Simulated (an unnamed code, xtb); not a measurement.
Species: sum formula SiH₂ClF, charge 0, multiplicity 1. SMILES: F[SiH2]Cl

Atoms: Si1, F2, Cl3, H4, H5. Bonds: Si1-F2, Si1-Cl3, Si1-H4, Si1-H5.

Optimised bond lengths (Å) and angles (degrees) at several levels: GFN-FF with xtb; HF/def2-TZVP with the unnamed code; PBE/def2-TZVP with the unnamed code; r2SCAN/def2-TZVP with the unnamed code; PBE0/def2-TZVP with the unnamed code; wB97X-V/def2-TZVP with the unnamed code; MP2/def2-TZVP with the unnamed code.

| coordinate | GFN-FF | HF/def2-TZVP | PBE/def2-TZVP | r2SCAN/def2-TZVP | PBE0/def2-TZVP | wB97X-V/def2-TZVP | MP2/def2-TZVP |
|---|---|---|---|---|---|---|---|
| Si1-F2 | 1.604 | 1.566 | 1.609 | 1.591 | 1.589 | 1.594 | 1.592 |
| Si1-Cl3 | 2.090 | 2.040 | 2.051 | 2.038 | 2.036 | 2.036 | 2.037 |
| Si1-H4 | 1.474 | 1.461 | 1.485 | 1.474 | 1.475 | 1.473 | 1.466 |
| F2-Si1-Cl3 | 109.0 | 108.5 | 109.1 | 108.8 | 108.9 | 108.6 | 108.9 |
| F2-Si1-H4 | 110.2 | 108.6 | 108.2 | 108.3 | 108.3 | 108.3 | 108.4 |
| Cl3-Si1-H4 | 106.6 | 109.0 | 108.8 | 108.9 | 108.8 | 108.9 | 108.8 |
| H4-Si1-H5 | 113.9 | 113.1 | 113.8 | 113.5 | 113.6 | 113.6 | 113.5 |
